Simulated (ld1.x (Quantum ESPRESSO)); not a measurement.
**Building the PAW potential for titanium (Ti) (PBE, fully relativistic).**

ld1.x (Quantum ESPRESSO) 7.5 input, shortened:

```
&input
   title='Ti', zed=22., rel=2, dft='PBE', iswitch=3,
   config='[Ar] 3d2 4s2 4p0', rel_dist='average'
 /
 &inputp
   pseudotype=3, lpaw=.true., tm=.true., lloc=-2, rcloc=1.95,
   nlcc=.true., new_core_ps=.true., rcore=0.95,
   which_augfun='BESSEL', rmatch_augfun=1.20
 /
6
3S  1  0   2.00   0.00  1.80  2.00  0.0
4S  2  0   2.00   0.00  1.80  2.00  0.0
3P  2  1   6.00   0.00  1.50  1.55  0.0
4P  3  1   0.00   0.00  1.50  1.55  0.0
3D  3  2   2.00   0.00  1.30  1.75  0.0
3D  3  2   0.00   1.90  1.30  1.75  0.0
 &test
   configts(1)='3s2 3p6 3d2 4s2 4p0'
 /
```

Open shells are filled in proportion to 2j + 1 (rel_dist='average').

All-electron outer shells of the reference configuration (PBE, scalar-relativistic, ld1.x):

```csv
shell,level (eV),outermost node (bohr),outermost maximum (bohr)
2s,-536.94,0.09,0.27
2p,-444.26,–,0.22
3s,-62.63,0.40,0.87
3p,-38.86,0.37,0.90
4s,-4.47,1.24,2.92
3d,-4.26,–,0.98
4p,-1.47,1.39,3.80
```

Results:

```
Configuration tests : test run stopped at test 5 of 7 (negative rho), 1 before it not solved; not counted: 3s2 3p6 3d1 4s0 4p0 (solver errors, printed error -961 eV)
```

The ghost test of this file was not conclusive.

Generation and tests took about 2.7 s on one core of a shared server CPU.
